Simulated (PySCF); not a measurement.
Isomers of C6H12BNO, mass 125.101 u with the commonest isotopes. Computed with PBE0-D3(BJ)/def2-SVP geometry optimisation, gas phase (PySCF). One conformer each, none proved a minimum here; rigid rotors.

Question: Order these by out-of-plane moment Σ m c² = (Ia + Ib − Ic)/2, smallest first.
A. `[BH3-:1][O+:2]1[CH2:3][C@@H:4]([CH3:5])[CH2:6][C@@H:7]1[C:8]#[N:9]` with B1–O2–C3–C4 150°, O2–C3–C4–C5 -157°, C3–C4–C6–C7 40°, C4–C6–C7–C8 86°
B. `[CH3:1][C:2]#[C:3][CH2:4][C@@H:5]([CH3:6])[O:7][BH:8][NH2:9]` with C3–C4–C5–C6 175°, C4–C5–O7–B8 100°, C5–O7–B8–N9 -7°
C. `[CH3:1][O+:2]([CH3:3])[B@H-:4]([C:5]#[N:6])[CH:7]1[CH2:8][CH2:9]1` with C1–O2–B4–C5 55°, O2–B4–C7–C8 -154°
D. `[CH3:1][C:2](=[O:3])[NH:4][B:5]1[CH2:6][CH2:7][CH2:8][CH2:9]1` with C1–C2–N4–B5 -179°, C2–N4–B5–C6 180°, N4–B5–C6–C7 166°, B5–C6–C7–C8 32°, C6–C7–C8–C9 -40°, C7–C8–C9–B5 29°
E. `[CH3:1][NH2+:2][B@H-:3]([CH3:4])[c:5]1[cH:6][cH:7][cH:8][o:9]1` with C1–N2–B3–C4 -170°, N2–B3–C5–C6 -130°

Answer: D (10.46 u·Å²), B (27.43 u·Å²), C (43.03 u·Å²), A (44.72 u·Å²), E (66.72 u·Å²).

Question: Order these by radius of gyration √(Σ m r²/M), largest first.
A. `[CH3:1][O+:2]([CH3:3])[B@H-:4]([C:5]#[N:6])[CH:7]1[CH2:8][CH2:9]1` with C1–O2–B4–C5 55°, O2–B4–C7–C8 -154°
B. `[CH3:1][C:2](=[O:3])[NH:4][B:5]1[CH2:6][CH2:7][CH2:8][CH2:9]1` with C1–C2–N4–B5 -179°, C2–N4–B5–C6 180°, N4–B5–C6–C7 166°, B5–C6–C7–C8 32°, C6–C7–C8–C9 -40°, C7–C8–C9–B5 29°
C. `[CH3:1][C:2]#[C:3][CH2:4][C@@H:5]([CH3:6])[O:7][BH:8][NH2:9]` with C3–C4–C5–C6 175°, C4–C5–O7–B8 100°, C5–O7–B8–N9 -7°
D. `[BH3-:1][O+:2]1[CH2:3][C@@H:4]([CH3:5])[CH2:6][C@@H:7]1[C:8]#[N:9]` with B1–O2–C3–C4 150°, O2–C3–C4–C5 -157°, C3–C4–C6–C7 40°, C4–C6–C7–C8 86°
E. `[CH3:1][NH2+:2][B@H-:3]([CH3:4])[c:5]1[cH:6][cH:7][cH:8][o:9]1` with C1–N2–B3–C4 -170°, N2–B3–C5–C6 -130°

Answer: B (2.362 Å), C (2.320 Å), A (2.199 Å), E (2.142 Å), D (2.112 Å).

Question: Order these by rotational constant C, largest first.
A. `[CH3:1][C:2](=[O:3])[NH:4][B:5]1[CH2:6][CH2:7][CH2:8][CH2:9]1` with C1–C2–N4–B5 -179°, C2–N4–B5–C6 180°, N4–B5–C6–C7 166°, B5–C6–C7–C8 32°, C6–C7–C8–C9 -40°, C7–C8–C9–B5 29°
B. `[CH3:1][C:2]#[C:3][CH2:4][C@@H:5]([CH3:6])[O:7][BH:8][NH2:9]` with C3–C4–C5–C6 175°, C4–C5–O7–B8 100°, C5–O7–B8–N9 -7°
C. `[CH3:1][NH2+:2][B@H-:3]([CH3:4])[c:5]1[cH:6][cH:7][cH:8][o:9]1` with C1–N2–B3–C4 -170°, N2–B3–C5–C6 -130°
D. `[CH3:1][O+:2]([CH3:3])[B@H-:4]([C:5]#[N:6])[CH:7]1[CH2:8][CH2:9]1` with C1–O2–B4–C5 55°, O2–B4–C7–C8 -154°

Answer: C (996.5 MHz), D (899.0 MHz), B (782.5 MHz), A (735.0 MHz).

```
                          SMILES  point group  Ia (u·Å²)  Ib (u·Å²)  Ic (u·Å²)      κ  μa (D)  μb (D)  μc (D)
         C[NH2+][B@H-](C)c1ccco1           C1     204.28     436.30     507.15  -0.78    2.56    3.49    1.92
        C[O+](C)[B@H-](C#N)C1CC1           C1     290.68     357.54     562.15   0.23    0.12    6.81    1.30
               CC#CC[C@@H](C)OBN           C1     225.51     475.22     645.88  -0.61    1.51    0.40    2.01
[BH3-][O+]1C[C@@H](C)C[C@@H]1C#N           C1     243.51     359.43     513.51  -0.23    5.21    2.90    1.16
                  CC(=O)NB1CCCC1           C1     126.01     582.55     687.63  -0.92    0.82    3.32    0.15
```

Cost: 5 timed runs behind this (PBE0-D3(BJ)/def2-SVP geometry optimisation; inputs of 21 atoms) took 1.9 to 4.4 min of wall time each (median 3.6 min), on one thread of various Arm Neoverse processors. The hosts were shared, so the times are rough.
